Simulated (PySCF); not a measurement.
# Spin states and ions at one geometry of [Cm(H2O)4]3+

PySCF 2.14.0, UKS PBE0, Cm Stuttgart RSC 1997 with ECP60, O def2-SVP, H def2-SVP; non-relativistic Hamiltonian with scalar-relativistic core potentials where named; density fitting; no spin-orbit coupling; singlets restricted, open shells unrestricted. The geometry is relaxed for charge +3, octet, vacuum:

```xyz
13

Cm   -0.0001    0.0000    0.0000
O     1.3700    1.3686    1.3041
H     2.1769    1.1183    1.8060
H     1.2809    2.3334    1.4689
O    -1.3701   -1.3041    1.3686
H    -1.2808   -1.4691    2.3335
H    -2.1768   -1.8062    1.1183
O     1.3700   -1.3686   -1.3041
H     1.2809   -2.3334   -1.4689
H     2.1769   -1.1183   -1.8060
O    -1.3701    1.3041   -1.3686
H    -2.1768    1.8062   -1.1183
H    -1.2808    1.4691   -2.3335
```

Energies count from the relaxed state; an electron taken off or put on is at rest in vacuum. Charges and spins are Mulliken's.

| state | energy (eV) | spin squared | charge on Cm1 (e) | spin on Cm1 (e) | dipole about the centre of mass (D) |
| --- | --- | --- | --- | --- | --- |
| charge +3, octet, vacuum | 0.00 | 15.76 | 1.66 | 7.03 | 0.00 |
| charge +3, multiplicity 10, vacuum | 7.86 | 24.76 | 1.10 | 7.99 | 0.01 |
| charge +4, septet, vacuum | 26.06 | 12.95 | 1.86 | 7.05 | 0.02 |
| charge +2, septet, vacuum | -13.75 | 12.24 | 0.94 | 6.04 | 0.00 |
| charge +2, nonet, vacuum | -12.87 | 20.01 | 0.91 | 8.04 | 0.00 |

Question: What does the state charge +4, nonet, vacuum give?

Answer: energy (eV) 26.17, spin squared 20.01, charge on Cm1 (e) 1.85, spin on Cm1 (e) 6.97, dipole about the centre of mass (D) 0.02.

With an electron taken off (septet, the lower of the two states computed) the charges change, summed by element, by Cm +0.19 e, O +0.48 e, H +0.33 e. The vertical ionisation energy is 26.06 eV, against −ε(HOMO) = 24.11 eV over both spins of the relaxed state. The level lies 1.9 eV too high, as is usual for semilocal functionals and global hybrids, which keep a self-interaction error.

With an electron put on (septet, the lower of the two states computed) the charges change, summed by element, by Cm -0.72 e, O +0.05 e, H -0.33 e. The vertical electron affinity is 13.75 eV, against −ε(LUMO) = 16.32 eV over both spins of the relaxed state.

Open shells may have lower solutions than those found. Spin squared well over S(S+1) tells of spin contamination.

No frequency check is given that shows the relaxed geometry to be a minimum.

Time and hardware: 7 timed runs behind this (inputs of 13 atoms) took 9.5 s to 7.4 min of wall time each (median 11 s), on 4 threads of Intel Xeon Platinum 8259CL (Skylake/Cascade Lake). The hosts were shared with other jobs.
